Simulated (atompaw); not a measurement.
**Logarithmic derivatives: Es, PAW (atompaw)**

Es (Z = 99), PAW, made with atompaw 4.2.0.5 (LDA (PW92), scalar-relativistic). Core [Xe] 4f14 5d10 6s2, reference 5f11 6p6 6d0 7s0 7p0 (charge +2). Waves: 7s (bound, empty): rc 3.00 bohr; 7s channel at -0.8 Ry: rc 3.00 bohr; 6p (bound): rc 2.20 bohr; 7p (bound, empty): rc 3.00 bohr; 6d (bound, empty): rc 3.00 bohr; 6d channel at 3.1 Ry: rc 2.40 bohr; 5f (bound): rc 1.65 bohr; 5f channel at -0.95 Ry: rc 1.65 bohr. Local part: bessel scheme, radius 2.60 bohr. Core correction: smooth core density matched at 2.30 bohr. Augmentation charge: sinc compensation charge, radius 2.35 bohr; PAW radius 3.00 bohr; waves and projectors: custom polynom2 7 10 vanderbiltortho.

The phase is arctan(r·u′/u) with u = r·R(r), unwrapped; energies in Ry, scanned from -5 to 5 Ry. A pole is an energy at which the radial function vanishes at the test radius. The pseudo phase is shifted by a multiple of π to meet the all-electron one at the reference energy, and phase errors are pseudo minus all-electron; the curves can meet again beyond the range given. Levels narrower than the energy grid can be missing from the lists of poles.

| channel | radius (bohr) | reference energy (Ry) | poles, all-electron | poles, pseudo | unbroken range about the reference energy with phases within 0.05 rad | phase error 1 Ry above the reference energy (rad) |
| --- | --- | --- | --- | --- | --- | --- |
| s | 3.02 | -1.15 | 0.80 | 0.71, 1.40 | below 1.0 | -0.000 |
| p | 3.02 | -0.72 | -2.76, 2.65 | -2.76, 2.54 | below 4.8 | -0.009 |
| d | 3.02 | -0.98 | -0.21 | -0.17 | below 1.6 | +0.012 |
| f | 3.02 | -1.42 | -1.37, 2.70 | -1.37, 2.99 | below 3.6 | +0.000 |

Phases in the p channel:

```
E (Ry)  all-electron  pseudo
 -5.00         1.386   1.385
 -4.52         1.367   1.367
 -4.04         1.339   1.338
 -3.56         1.279   1.278
 -3.08         0.756   0.753
 -2.60        -1.672  -1.672
 -2.12        -1.782  -1.782
 -1.64        -1.858  -1.858
 -1.16        -1.964  -1.964
 -0.68        -2.178  -2.178
 -0.20        -2.810  -2.813
  0.28        -3.928  -3.938
  0.76        -4.371  -4.379
  1.24        -4.535  -4.542
  1.72        -4.620  -4.627
  2.20        -4.674  -4.682
  2.68        -4.714  -4.724
  3.16        -4.749  -4.761
  3.64        -4.783  -4.798
  4.12        -4.820  -4.841
  4.60        -4.866  -4.902
```

Run time: the atompaw run behind this took 16 s of wall time on one thread (processor not recorded).
